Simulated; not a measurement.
Basis-set extrapolation for `C[Si]C(C)C` (PBE0-D4/def2-TZVP geometry, frozen core). Multiplicity 1, RHF reference.

```json
{"": "HF", "def2-TZVPP": "-446.237684", "def2-QZVPP": "-446.253796"}
{"": "MP2 correlation", "def2-TZVPP": "-0.816917", "def2-QZVPP": "-0.868392"}
{"": "CCSD(T) correlation", "def2-TZVPP": "-0.915272", "def2-QZVPP": "not run"}
```

Energies in hartree. Use E(X) = E(∞) + A·exp(−7.88·√X) for Hartree–Fock and E(X) = E(∞) + B·X^(−2.97) for correlation, with X = 3 and 4, and add CCSD(T) minus MP2 of the smaller set to the MP2 limit.

Task: What is the CCSD(T) energy at the basis-set limit?

Result: HF limit: -446.253796 + (-0.016112) × 0.13774 = -446.25602. MP2 limit: -0.868392 + (-0.051475) × 0.74074 = -0.90652. Higher-order term: -0.915272 − (-0.816917) = -0.09835. Total: -447.26089 hartree, 67.7 kcal/mol below CCSD(T)/def2-TZVPP.

Wall-clock times of runs on this molecule (15 atoms): PBE0-D4/def2-TZVPP single point, 4 s; CCSD(T)/def2-TZVPP single point, 18 min. They ran on 4 threads of Arm Neoverse V1. The hosts were shared, so the times are rough. The program was a development build.
